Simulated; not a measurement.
Nudged elastic band run: GeH6Si

Input file:

```yaml
crystal:
  periodic: [false, false, false]
  atoms:
    - { symbol: Ge, position_ang: [-0.58515, -0.919976, 0.469232] }
    - { symbol: Si, position_ang: [0.597351, 0.939231, -0.478821] }
    - { symbol: H, position_ang: [0.886403, 0.682652, -1.92043] }
    - { symbol: H, position_ang: [-0.222919, 2.181028, -0.366116] }
    - { symbol: H, position_ang: [1.888045, 1.148046, 0.240982] }
    - { symbol: H, position_ang: [-1.920788, -1.152295, -0.270039] }
    - { symbol: H, position_ang: [-0.897276, -0.667048, 1.960221] }
    - { symbol: H, position_ang: [0.254434, -2.211739, 0.36497] }
basis:
  gaussian: { orbitals: def2-SVP }
hamiltonian:
  xc: b3lyp
neb:
  order_check: false
  images: 9
  f_tol: 0.03
  max_iterations: 60
  final_atoms:
    - { symbol: Ge, position_ang: [-0.61624794, -0.94542, 0.28021612] }
    - { symbol: Si, position_ang: [1.15716072, 1.24838973, 0.28515363] }
    - { symbol: H, position_ang: [-0.10193732, 0.30110135, -0.61805275] }
    - { symbol: H, position_ang: [0.20795223, 2.33419013, -0.21597723] }
    - { symbol: H, position_ang: [1.82571132, 1.0130497, -1.06717657] }
    - { symbol: H, position_ang: [-1.62195978, -1.51266383, -0.74919935] }
    - { symbol: H, position_ang: [-1.35195308, -0.47966236, 1.54044094] }
    - { symbol: H, position_ang: [0.50137385, -1.95908573, 0.54459421] }
  initial_path:
    images:
      - { positions_ang: [[-0.58515, -0.919976, 0.469232], [0.597351, 0.939231, -0.478821], [0.886403, 0.682652, -1.92043], [-0.222919, 2.181028, -0.366116], [1.888045, 1.148046, 0.240982], [-1.920788, -1.152295, -0.270039], [-0.897276, -0.667048, 1.960221], [0.254434, -2.211739, 0.36497]] }
      - { positions_ang: [[-0.58529528, -0.92618417, 0.45960523], [0.61605894, 1.0279829, -0.38079185], [0.76798992, 0.53654186, -1.76241476], [-0.17418465, 2.2330133, -0.44026214], [1.93720469, 1.20112262, 0.15362404], [-1.89614844, -1.13351373, -0.30699579], [-0.93805418, -0.74869911, 1.94479588], [0.272529, -2.19036465, 0.33243839]] }
      - { positions_ang: [[-0.58544057, -0.93239234, 0.44997847], [0.63476688, 1.11673479, -0.2827627], [0.64957684, 0.39043171, -1.60439951], [-0.1254503, 2.2849986, -0.51440828], [1.98636438, 1.25419924, 0.06626607], [-1.87150888, -1.11473247, -0.34395259], [-0.97883236, -0.83035023, 1.92937075], [0.290624, -2.16899031, 0.29990679]] }
      - { positions_ang: [[-0.58558585, -0.93860051, 0.4403517], [0.65347482, 1.20548669, -0.18473356], [0.53116376, 0.24432157, -1.44638427], [-0.07671595, 2.3369839, -0.58855441], [2.03552408, 1.30727585, -0.02109189], [-1.84686933, -1.0959512, -0.38090938], [-1.01961054, -0.91200134, 1.91394563], [0.30871901, -2.14761596, 0.26737518]] }
      - { positions_ang: [[-0.58573113, -0.94480868, 0.43072494], [0.67218276, 1.29423859, -0.08670441], [0.41275069, 0.09821142, -1.28836903], [-0.0279816, 2.3889692, -0.66270055], [2.08468377, 1.36035247, -0.10844986], [-1.82222977, -1.07716993, -0.41786617], [-1.06038872, -0.99365245, 1.8985205], [0.32681401, -2.12624161, 0.23484358]] }
      - { positions_ang: [[-0.58587642, -0.95101684, 0.42109817], [0.6908907, 1.38299048, 0.01132474], [0.29433761, -0.04789872, -1.13035379], [0.02075275, 2.4409545, -0.73684669], [2.13384346, 1.41342909, -0.19580782], [-1.79759021, -1.05838867, -0.45482297], [-1.1011669, -1.07530357, 1.88309538], [0.34490901, -2.10486726, 0.20231197]] }
      - { positions_ang: [[-0.59195072, -0.94989748, 0.39292176], [0.78414471, 1.35607033, 0.06609052], [0.21508262, 0.02190129, -1.02789358], [0.05819264, 2.41960162, -0.6326728], [2.07221703, 1.33335321, -0.37008157], [-1.76246412, -1.1492437, -0.51369824], [-1.15132414, -0.95617533, 1.81456449], [0.37620198, -2.07571096, 0.27076842]] }
      - { positions_ang: [[-0.59802503, -0.94877811, 0.36474535], [0.87739871, 1.32915018, 0.1208563], [0.13582764, 0.09170131, -0.92543337], [0.09563254, 2.39824875, -0.52849891], [2.0105906, 1.25327734, -0.54435532], [-1.72733804, -1.24009873, -0.57257352], [-1.20148137, -0.83704708, 1.7460336], [0.40749495, -2.04655465, 0.33922486]] }
      - { positions_ang: [[-0.60409933, -0.94765874, 0.33656894], [0.97065271, 1.30223003, 0.17562208], [0.05657265, 0.16150132, -0.82297317], [0.13307243, 2.37689588, -0.42432502], [1.94896417, 1.17320146, -0.71862907], [-1.69221195, -1.33095377, -0.63144879], [-1.25163861, -0.71791884, 1.67750272], [0.43878792, -2.01739834, 0.40768131]] }
      - { positions_ang: [[-0.61017364, -0.94653937, 0.30839253], [1.06390672, 1.27530988, 0.23038785], [-0.02268233, 0.23130134, -0.72051296], [0.17051233, 2.355543, -0.32015112], [1.88733774, 1.09312558, -0.89290282], [-1.65708586, -1.4218088, -0.69032407], [-1.30179584, -0.5987906, 1.60897183], [0.47008089, -1.98824203, 0.47613776]] }
      - { positions_ang: [[-0.61624794, -0.94542, 0.28021612], [1.15716072, 1.24838973, 0.28515363], [-0.10193732, 0.30110135, -0.61805275], [0.20795223, 2.33419013, -0.21597723], [1.82571132, 1.0130497, -1.06717657], [-1.62195978, -1.51266383, -0.74919935], [-1.35195308, -0.47966236, 1.54044094], [0.50137385, -1.95908573, 0.54459421]] }
```

Launched with:

```bash
$ dft run input.yaml --threads 2 --pin off --max-ram 3072MiB --backend cpu --events-out ev --progress --plain --runs-dir out
```

Output, in part (warnings, iteration lines, the closing report on the highest movable image, with atoms numbered from 0):

```
NEB end point (image 0): max|allowed force component| = 2.551e-3 eV/Å (the criterion of neb.relax_end_points is 1.000e-2)
NEB end point (image 10): max|allowed force component| = 1.268e-2 eV/Å (the criterion of neb.relax_end_points is 1.000e-2)
NEB iter   1: max|band force component| = 4.623e0 eV/Å  barrier→ = 2.8682 eV  barrier← = 0.7216 eV  Δτ_max = 0.2000 Å  (242 SCF iters)
NEB iter   2: max|band force component| = 1.751e0 eV/Å  barrier→ = 2.3071 eV  barrier← = 0.1605 eV  Δτ_max = 0.2000 Å  (227 SCF iters)
NEB iter   3: max|band force component| = 1.365e0 eV/Å  barrier→ = 2.1973 eV  barrier← = 0.0507 eV  Δτ_max = 0.1991 Å  (213 SCF iters)
NEB iter   4: max|band force component| = 1.964e0 eV/Å  barrier→ = 2.1831 eV  barrier← = 0.0364 eV  Δτ_max = 0.1986 Å  (209 SCF iters)
NEB iter   5: max|band force component| = 4.605e-1 eV/Å  barrier→ = 2.1750 eV  barrier← = 0.0284 eV  CI = image 8  Δτ_max = 0.1980 Å  (203 SCF iters)
NEB iter   6: max|band force component| = 3.333e-1 eV/Å  barrier→ = 2.1685 eV  barrier← = 0.0219 eV  CI = image 8  Δτ_max = 0.1979 Å  (202 SCF iters)
NEB iter   7: max|band force component| = 2.526e-1 eV/Å  barrier→ = 2.1659 eV  barrier← = 0.0193 eV  CI = image 8  Δτ_max = 0.1971 Å  (203 SCF iters)
NEB iter   8: max|band force component| = 1.175e-1 eV/Å  barrier→ = 2.1649 eV  barrier← = 0.0183 eV  CI = image 8  Δτ_max = 0.0497 Å  (190 SCF iters)
NEB iter   9: max|band force component| = 6.552e-2 eV/Å  barrier→ = 2.1644 eV  barrier← = 0.0178 eV  CI = image 8  Δτ_max = 0.0156 Å  (187 SCF iters)
NEB iter  10: max|band force component| = 4.276e-2 eV/Å  barrier→ = 2.1644 eV  barrier← = 0.0177 eV  CI = image 8  Δτ_max = 0.0060 Å  (181 SCF iters)
NEB iter  11: max|band force component| = 2.022e-2 eV/Å  barrier→ = 2.1644 eV  barrier← = 0.0177 eV  CI = image 8  Δτ_max = 0.0000 Å  (368 SCF iters)
Total energy: -64483.51637864 eV, -2369.7255184177 hartree
Atom 0 at    -0.530996    -0.903445     0.325918 Å, force    -0.001840    -0.006222     0.004299 eV/Å
Atom 1 at     1.004078     1.150392     0.237137 Å, force    -0.005837     0.002205    -0.001048 eV/Å
Atom 2 at    -0.112700     0.372148    -0.789388 Å, force     0.003426     0.005571     0.000210 eV/Å
Atom 3 at     0.124391     2.320258    -0.143378 Å, force     0.001587    -0.001964     0.001894 eV/Å
Atom 4 at     1.844680     0.994366    -1.009747 Å, force     0.003759    -0.000271    -0.003979 eV/Å
Atom 5 at    -1.500702    -1.439116    -0.761289 Å, force     0.000723    -0.000706     0.001559 eV/Å
Atom 6 at    -1.364591    -0.516399     1.556997 Å, force     0.000854    -0.000789    -0.002569 eV/Å
Atom 7 at     0.535940    -1.978305     0.583749 Å, force    -0.002672     0.002176    -0.000365 eV/Å
Dipole moment:    -0.180916    -0.236809     0.002474 e Å
```

The run converged. A vibrational analysis at the climbing image gives one clearly imaginary mode, 242i cm⁻¹: a first-order saddle point.

Final band (atoms are numbered from 1 in the order of the input):

```tsv
image	path coordinate (Å)	energy (kcal/mol)	Ge1–H3 (Å)
0	0.00	0.0	3.23
1	0.46	0.1	3.23
2	0.93	0.4	3.24
3	1.39	0.7	3.24
4	1.86	1.3	3.12
5	2.32	6.9	2.80
6	2.78	22.9	2.43
7	3.25	42.8	2.08
8	3.71	49.9	1.75
9	3.88	49.7	1.67
10	4.05	49.5	1.62
```

The run took 2.5 min on 2 threads of Arm Neoverse V1 (shared host), peak memory 0.17 GiB.
